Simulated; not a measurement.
Values are calculated unless marked as measured or tabulated.
The polonium ion Po19+, 65 electrons, occupied as [Kr] 4d10 4f14 5s2 5p3 (the NIST ground configuration).

Level of theory: scalar-relativistic Kohn-Sham, PBEsol, spin-polarised, spherical densities, finite nucleus; open shells are filled with parallel spins first (spin-orbit coupling, left out, can overturn this in heavy ions); Fermi nuclear charge, rms radius 5.5628 fm (a radial shooting solver on a logarithmic mesh with Libxc functionals).

Energy parts (hartree):
part                       energy
total                 -22048.6121
kinetic                25093.4755
electron-nucleus      -54134.8969
Hartree                 7373.7037
exchange-correlation    -380.8945

Orbitals (lengths in bohr, moments of r in powers of bohr; r(90%) holds 90 % of the orbital's charge):
orbital,occ.,eigenvalue (hartree),r(90%)
1s up,1,-3440.485,0.0285
1s down,1,-3440.458,0.0285
2s up,1,-634.1628,0.102
2s down,1,-634.1484,0.102
2p up,3,-543.6369,0.0974
2p down,3,-543.6153,0.0974
3s up,1,-165.7331,0.247
3s down,1,-165.7164,0.247
3p up,3,-139.9386,0.256
3p down,3,-139.9199,0.256
3d up,5,-114.3994,0.240
3d down,5,-114.3812,0.240
4s up,1,-50.27224,0.528
4s down,1,-50.24207,0.528
4p up,3,-41.77894,0.569
4p down,3,-41.74563,0.568
4d up,5,-32.18791,0.608
4d down,5,-32.14803,0.607
4f up,7,-21.64312,0.651
4f down,7,-21.59414,0.647
5s up,1,-20.60160,1.05
5s down,1,-20.38288,1.05
5p up,3,-17.80154,1.15
5p down,0,-17.56865,1.15

The highest occupied level is 5p up at -484.40 eV. The spin density at the nucleus is -48.26 e/bohr^3 (1s -15.09, 2s 4.00, 3s 4.92, 4s 0.46, 5s -42.55). Summed over all electrons, <r^2> = 10.23 bohr^2, which gives a Langevin (diamagnetic) susceptibility term of -8.1 x 10^-6 cm^3/mol. The density falls to 0.001 e/bohr^3 at r = 1.75 bohr. The electron density at the nucleus is 3.484e+06 e/bohr^3 (large components only). Spin moment in Bohr magnetons: 3. For comparison, the ionisation energy in NIST's Atomic Spectra Database is 502 eV (theoretical). In exact Kohn-Sham theory the highest level is minus the ionisation energy; the functional's error, spin-orbit coupling or QED terms that a run lacks, the filling of open shells and the uncertainty of a tabulated value can all part the two.

Time and hardware: the calculation behind this took 0.27 s on one thread (processor not recorded).
